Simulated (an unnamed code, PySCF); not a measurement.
Process, species as SMILES: CC(C)CCO -> [CH2]C(C)C + [CH2]O (the C-C bond at the site shown breaks; other sites are not compared here)
Geometries: B3LYP-D3(BJ)/def2-TZVP minima from the unnamed code, one conformer each, not searched for the lowest.
Geometry of the first species:
SMILES: CC(C)CCO
```xyz
18

C     -2.0355     0.9496     0.7104
C     -0.9011    -0.0693     0.5970
C     -1.4080    -1.3676    -0.0351
C      0.2782     0.5358    -0.1727
C      1.5162    -0.3390    -0.2177
O      2.5600     0.4114    -0.8379
H     -2.4179     1.2131    -0.2796
H     -1.6967     1.8691     1.1917
H     -2.8682     0.5502     1.2930
H     -0.5554    -0.3002     1.6121
H     -2.2722    -1.7535     0.5096
H     -1.7168    -1.1960    -1.0702
H     -0.6467    -2.1488    -0.0395
H     -0.0304     0.7642    -1.1980
H      0.5608     1.4865     0.2877
H      1.8025    -0.6282     0.8026
H      1.3215    -1.2571    -0.7829
H      3.3400    -0.1469    -0.9143
```
Charge 0, spin multiplicity 1.

Property: bond dissociation energy (enthalpy at 298 K, with B3LYP-D3(BJ) rigid-rotor harmonic-oscillator terms from PySCF), in kcal/mol. Valence correlation only, unless marked. Open shells are spin-unrestricted. Spin-orbit coupling is left out. No relativistic terms. 

```csv
level,program,bond dissociation energy (kcal/mol)
HF/cc-pVDZ,unnamed code,57.0
r2SCAN-D4/def2-TZVPD,unnamed code + dftd4,76.3
B3LYP/def2-TZVPD,unnamed code,75.5
r2SCANh-D4/def2-TZVPD,unnamed code + dftd4,76.4
r2SCANh/def2-TZVPD,unnamed code,75.7
r2SCAN0-D4/def2-TZVPD,unnamed code + dftd4,76.5
wB97X-V/def2-TZVPD,unnamed code,85.0
RI-MP2/cc-pVTZ,unnamed code,89.6
SCS-MP2/STO-3G,unnamed code,97.0
```
